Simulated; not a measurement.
Results of a calculation; reference values are marked as such.
Q: The mean radii <r> (bohr) of the occupied orbitals of an atom or ion are listed with their occupations. Level of theory: scalar-relativistic Kohn-Sham, SCAN, spin-polarised, spherical densities, finite nucleus; meta-GGA in the generalised Kohn-Sham scheme; Fermi nuclear charge, rms radius of each element as measured or else 0.836 A^(1/3) + 0.57 fm (a radial shooting solver on a logarithmic mesh with Libxc functionals).

orbital  occ.       <r>
1s up       1  0.009467
1s down     1  0.009467
2s up       1   0.03977
2s down     1   0.03977
2p up       3   0.04059
2p down     3   0.04059
3s up       1    0.1041
3s down     1    0.1041
3p up       3    0.1144
3p down     3    0.1144
3d up       5    0.1060
3d down     5    0.1060
4s up       1    0.2221
4s down     1    0.2221
4p up       3    0.2508
4p down     3    0.2508
4d up       5    0.2594
4d down     5    0.2594
4f up       7    0.2459
4f down     7    0.2459
5s down     1    0.4379
5s up       1    0.4379
5p down     3    0.5078
5p up       3    0.5077
5d down     5    0.5708
5d up       5    0.5707
6s down     1    0.8874
6s up       1    0.8860
5f up       7    0.6719
5f down     7    0.6719
6p down     3     1.110
6p up       3     1.108
6d down     5     1.533
6d up       5     1.552
7s up       1     2.193
7s down     1     2.156
7p up       2     3.546

Name the element and its charge. Open shells, if any, are filled with parallel spins first.

A: Z = 114, flerovium, charge 0: Fl in [Rn] 5f14 6d10 7s2 7p2. The 1s radius gives Z: for a bare nucleus <r> = (2 gamma + 1)/(2Z) with gamma = sqrt(1 - (Z/c)^2), 0.009254 bohr for Z = 114, and screening makes it slightly larger (0.009467 here). The occupations add up to 114, and the charge is Z minus that.

The calculation behind this took 0.27 s (wall time) on one thread (processor not recorded).
